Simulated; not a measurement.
Q: The mean radii <r> (bohr) of the occupied orbitals of an atom or ion are listed with their occupations. Method: Dirac Kohn-Sham, PW91, spin-unpolarised, spherical densities, point nucleus; computed with a radial shooting solver on a logarithmic mesh with Libxc functionals.

| orbital | occ. | <r> |
|---|---|---|
| 1s1/2 | 2 | 0.01455 |
| 2s1/2 | 2 | 0.06041 |
| 2p1/2 | 2 | 0.04920 |
| 2p3/2 | 4 | 0.05889 |
| 3s1/2 | 2 | 0.1571 |
| 3p1/2 | 2 | 0.1480 |
| 3p3/2 | 4 | 0.1655 |
| 3d3/2 | 4 | 0.1431 |
| 3d5/2 | 6 | 0.1484 |
| 4s1/2 | 2 | 0.3436 |
| 4p1/2 | 2 | 0.3429 |
| 4p3/2 | 4 | 0.3785 |
| 4d3/2 | 4 | 0.3778 |
| 4d5/2 | 6 | 0.3887 |
| 4f5/2 | 6 | 0.3847 |
| 4f7/2 | 8 | 0.3903 |
| 5s1/2 | 2 | 0.7301 |
| 5p1/2 | 2 | 0.7651 |
| 5p3/2 | 4 | 0.8450 |
| 5d3/2 | 3.6 | 0.9677 |
| 5d5/2 | 5.4 | 0.9972 |
| 6s1/2 | 2 | 1.626 |
| 6p1/2 | 1.66667 | 1.817 |
| 6p3/2 | 3.33333 | 2.021 |
| 5f5/2 | 0.428571 | 1.749 |
| 5f7/2 | 0.571429 | 1.787 |

Name the element and its charge. Open shells, if any, are shared by 2j + 1.

A: Z = 88, radium, charge +3: Ra3+ in [Xe] 4f14 5d9 6s2 6p5 5f1. The 1s radius gives Z: for a bare nucleus <r> = (2 gamma + 1)/(2Z) with gamma = sqrt(1 - (Z/c)^2), 0.01439 bohr for Z = 88, and screening makes it slightly larger (0.01455 here). The occupations add up to 85, and the charge is Z minus that.

Cost: the calculation behind this took 0.39 s of wall time on one thread of Intel Xeon Platinum 8259CL. The host was shared with other jobs.
